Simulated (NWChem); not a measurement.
```tsv
	SMILES	formula	geometry optimised at
A	[F][Na]	NaF	PBE0/def2-SVP
B	[InH]	InH, singlet	PBE0/def2-SVP
C	[BH]	BH, singlet	PBE0/def2-SVP
D	[CuH]	CuH	PBE0/def2-SVP
```

Problem. Rank by vertical ionisation energy (ΔSCF), lowest first, as NWChem gives it at PBE/def2-SVP; def2 core potentials past Kr.

Solution. B (7.93 eV), D (9.15 eV), C (9.56 eV), A (10.16 eV)
